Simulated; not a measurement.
H, 1 electrons, occupied as 1s1. Method: Dirac Kohn-Sham, exchange-only LDA, spin-unpolarised, spherical densities, point nucleus; computed with a radial shooting solver on a logarithmic mesh with Libxc functionals.

X-ray form factor f0, the Fourier transform of the density (f0(0) = 1):

sin(theta)/lambda (1/angstrom)  f0 (electrons)
0.05                                     0.929
0.1                                      0.759
0.15                                     0.569
0.2                                      0.408
0.25                                     0.288
0.3                                      0.203
0.4                                      0.104
0.5                                      0.056
0.6                                      0.033
0.8                                      0.013
1                                        0.006
1.25                                     0.002
1.5                                      0.001
2                                        0.000

Run time: the calculation behind this took 0.02 s of wall time on one thread (processor not recorded).
